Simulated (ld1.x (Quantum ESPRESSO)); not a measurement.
Plane-wave convergence, ultrasoft potential for H

```
Element                 : H (Z = 1)
Generator               : ld1.x (Quantum ESPRESSO) 7.5
Type                    : ultrasoft
Functional              : PBE
Relativity              : scalar-relativistic
Frozen core             : none
Valence charge          : 1
Reference configuration : 1s1
Partial waves           : 1s (bound): rcut 1.00, rcutus 1.25 bohr; 1s channel at 0.05 Ry: rcut 1.00, rcutus 1.25 bohr; 2p channel at 0.2 Ry: rc 1.20 bohr
Local potential         : the p channel
Core correction         : none
Augmentation charge     : PSQ, radius 0.95 bohr
```

The pseudo-atom Hamiltonian at the reference potential is diagonalised in spherical Bessel functions j_l(qr) that vanish at 20 bohr, with q² up to the cutoff. All-electron valence levels (Ry): 1s -0.4772.

Problem. How do the lowest levels (Ry) of each channel move with the cutoff, and are there ghosts?

Solution.

```
cutoff (Ry)     s #1    s #2    p #1    d #1    d #2    f #1    f #2  Σ f·Δε (mRy)
          8  -0.4445  0.0116  0.0294  0.0773  0.1847  0.1194  0.2591          32.7
         10  -0.4568  0.0109  0.0294  0.0773  0.1847  0.1194  0.2591          20.4
         12  -0.4650  0.0105  0.0294  0.0773  0.1847  0.1194  0.2591          12.2
         15  -0.4702  0.0103  0.0294  0.0773  0.1847  0.1194  0.2591           7.0
         21  -0.4759  0.0100  0.0294  0.0773  0.1847  0.1194  0.2591           1.3
         25  -0.4766  0.0099  0.0294  0.0773  0.1847  0.1194  0.2591           0.6
         30  -0.4770  0.0099  0.0294  0.0773  0.1847  0.1194  0.2591           0.1
         35  -0.4772  0.0099  0.0294  0.0773  0.1847  0.1194  0.2591           0.0
        400  -0.4772  0.0099  0.0294  0.0773  0.1847  0.1194  0.2591           0.0
```

Result: no extra level below or beside the all-electron valence levels (s, p, d, f tested); 10 mRy is reached at 15 Ry and 1 mRy at 25 Ry.

Cost: the calculation behind this took 0.25 s (wall time) on one thread (processor not recorded).
